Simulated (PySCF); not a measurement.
## A survey of ³³S NMR shifts

[PySCF 2.14: GFN2-xTB geometry; GIAO PBE0/pcSseg-1 shieldings; non-relativistic Hamiltonian; fast rotation and ring inversion assumed for equivalent nuclei; a single conformation; no solvent]

Shieldings were converted by a linear fit to measured shifts: ³³S (scatter 33.3 ppm rms vs sulfate, solution or neat liquid). A few per cent of atoms miss by over 2 rms, more outside the fitted compound classes.

Q: Give the ³³S shifts of `Cc1cc(C)c(S(=O)(=O)Cl)s1`, `CC(C)C[P@H](=S)C[SiH3]`.

A: 
```json
{"compound": "[CH3:1][c:2]1[cH:3][c:4]([CH3:5])[c:6]([S:7](=[O:8])(=[O:9])[Cl:10])[s:11]1", "environment": "S7: sulfonyl sulfur", "δ (ppm)": "-20"}
{"compound": "[CH3:1][c:2]1[cH:3][c:4]([CH3:5])[c:6]([S:7](=[O:8])(=[O:9])[Cl:10])[s:11]1", "environment": "S11: aromatic ring sulfur", "δ (ppm)": "-81"}
{"compound": "CC(C)C[P@H](=S)C[SiH3]", "environment": "sulfur bonded to P", "δ (ppm)": "-581"}
```

Q: Order these by ³³S shift, lowest first.
A. CC(C)=Pc1cccs1
B. Cc1pcsc1C1CC1
C. CSC#N
D. CC[Si@@H](P)S[SiH3]
E. CSc1cccc(C)p1

A: D (-605 ppm, sulfur bonded to 2 Si), C (-386 ppm, sulfide sulfur), E (-243 ppm, sulfide sulfur), A (-84 ppm, aromatic ring sulfur), B (-13 ppm, aromatic ring sulfur).

Time and hardware: 7 timed runs behind this (PBE0/pcSseg-1 NMR shielding; inputs of 7 to 23 atoms) took 4 s to 3.3 min of wall time each (median 58 s), on one thread of various Arm Neoverse and Intel Xeon processors (where recorded). Some hosts were shared, so the times are rough.
